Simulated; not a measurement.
Reactions of `O[SiH2][SiH]([SiH3])S`.

Calculated with an electronic-structure code (gas phase, PBE0-D4/def2-TZVP geometries, no zero-point term in ΔE). CCSD(T)/CBS is the MP2 limit (def2-TZVPP, def2-QZVPP) plus CCSD(T) − MP2 in def2-TZVPP, frozen cores. This one scheme is used for every species. DFT in def2-TZVPP. For As outer-core shells are correlated without core-valence functions, which leaves a few kJ/mol of doubt a bond. Scalar relativity is left out up to krypton. One conformer a species, not always the lowest.

```json
{"reaction": "`O[SiH2][SiH]([SiH3])S` → `O[SiH2][SiH2]S` + `[SiH2]`", "ωB97M-V (kJ/mol)": "235"}
{"reaction": "`O[SiH2][SiH]([SiH3])S` → `O[SiH2]S[SiH2][SiH3]`", "ωB97M-V (kJ/mol)": "-77"}
{"reaction": "`O[SiH2][SiH]([SiH3])S` + `C[SiH2]N` → `C[SiH](N)[SiH2]O` + `[SiH3][SiH2]S`", "ωB97M-V (kJ/mol)": "13"}
{"reaction": "`O[SiH2][SiH]([SiH3])S` + `[AsH3]` → `[SiH3][SiH](S)[AsH2]` + `O[SiH3]`", "ωB97M-V (kJ/mol)": "-35"}
{"reaction": "`O[SiH2][SiH]([SiH3])S` + `C[SiH](N)O` → `C[SiH](O)N[SiH2]O` + `[SiH3][SiH2]S`", "ωB97M-V (kJ/mol)": "-84"}
{"reaction": "`O[SiH2][SiH]([SiH3])S` + `[NH2][AlH][OH]` → `[NH2][AlH][SiH2]O` + `O[SiH]([SiH3])S`", "ωB97M-V (kJ/mol)": "58"}
{"reaction": "`O[SiH2][SiH]([SiH3])S` + `BN` → `BN[SiH]([SiH3])S` + `O[SiH3]`", "ωB97M-V (kJ/mol)": "-49"}
{"reaction": "`O[SiH2][SiH]([SiH3])S` + `N[SiH2][SiH2]F` → `N[SiH]([SiH3])S` + `O[SiH2][SiH2][SiH2]F`", "ωB97M-V (kJ/mol)": "-13"}
{"reaction": "`O[SiH2][SiH]([SiH3])S` + `[CH2]1[NH][AlH]1` → `[SiH3][N]1[CH2][AlH]1` + `O[SiH2][SiH2]S`", "ωB97M-V (kJ/mol)": "-66"}
{"reaction": "`O[SiH2][SiH]([SiH3])S` + `O[AsH2]` → `[SiH3][SiH](S)[AsH2]` + `O[SiH2]O`", "ωB97M-V (kJ/mol)": "-185"}
```

Question: Give the CCSD(T)/CBS values in the same order. (Best estimate.)

Answer: Computed: 244, -74, 15, -37, -79, 59, -47, -13, -63, -189 kJ/mol.

Largest T1 diagnostic: 0.015, for `[CH2]1[NH][AlH]1`.

Wall times of runs on species here (3 to 15 atoms): PBE0-D4/def2-TZVPP single point (24 runs), 0.25 to 6.5 s each on 2 to 4 threads, plus one NVIDIA H100 GPU for one of the runs; PBE0-D4/def2-TZVP vibrational analysis (18 runs), 0.9 s to 3.4 min each on 2 to 4 threads. They ran on various AMD EPYC, Arm Neoverse and Intel Xeon processors (where recorded). Some hosts and some GPUs were shared, and the program was a development build.
